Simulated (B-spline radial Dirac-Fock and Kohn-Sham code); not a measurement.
## Total conversion coefficients of Ts against transition energy

These are calculated numbers from a radial B-spline solver; the model is a Dirac-Hartree-Slater potential of the neutral atom with a Latter tail (no hole, which puts coefficients of high multipoles low close above an edge), finite nucleus with surface currents. Subshells within 1 keV of threshold and pair formation are left out.

```csv
energy (keV),E1,E3,E5,M1,M2,M5
11.6,14.2,3.66e+08,6.62e+13,3480,4.06e+06,1.06e+15
11.7,13.8,3.45e+08,6.09e+13,3400,3.89e+06,9.68e+14
20,3.57,1.45e+07,3.54e+11,2310,491000,4.31e+12
29.8,1.28,1.16e+06,8.49e+09,706,71700,8.82e+10
33.3,2.16,800000,3.06e+09,509,70500,3.39e+10
44.3,1.01,142000,2.34e+08,219,17700,2.64e+09
50,1.24,106000,8.12e+07,569,18900,9.19e+08
63.5,0.701,28000,1.08e+07,281,6330,1.20e+08
96.6,0.258,2870,419000,82.3,988,3.84e+06
100,0.238,2390,325000,74.4,851,2.92e+06
110,0.190,1440,164000,56.4,566,1.38e+06
159,0.0811,216,13300,19.4,123,82500
200,0.0486,69.1,3060,10.0,49.5,15600
212,0.0428,52.0,2120,8.48,39.5,10300
240,0.101,28.8,991,20.8,46.4,4390
245,0.0970,26.1,875,19.6,43.3,3810
267,0.0831,17.5,522,15.4,32.7,2140
276,0.0783,15.1,429,14.0,29.4,1720
292,0.0709,11.7,308,11.9,24.5,1190
371,0.0470,4.18,79.1,6.06,11.5,272
427,0.0372,2.38,37.0,4.08,7.50,122
492,0.0296,1.39,17.8,2.74,4.91,57.0
500,0.0288,1.31,16.4,2.61,4.68,52.5
529,0.0264,1.08,12.4,2.23,3.97,39.5
1000,0.00998,0.161,0.805,0.369,0.672,2.60
1740,0.00434,0.0452,0.142,0.0740,0.160,0.428
2000,0.00350,0.0337,0.0981,0.0489,0.113,0.287
2070,0.00332,0.0314,0.0899,0.0440,0.103,0.261
```

Q: How fast do they fall between 1740 and 2070 keV?

A: As powers of the energy: E1 E^-1.53, E3 E^-2.09, E5 E^-2.62, M1 E^-2.99, M2 E^-2.52, M5 E^-2.86.
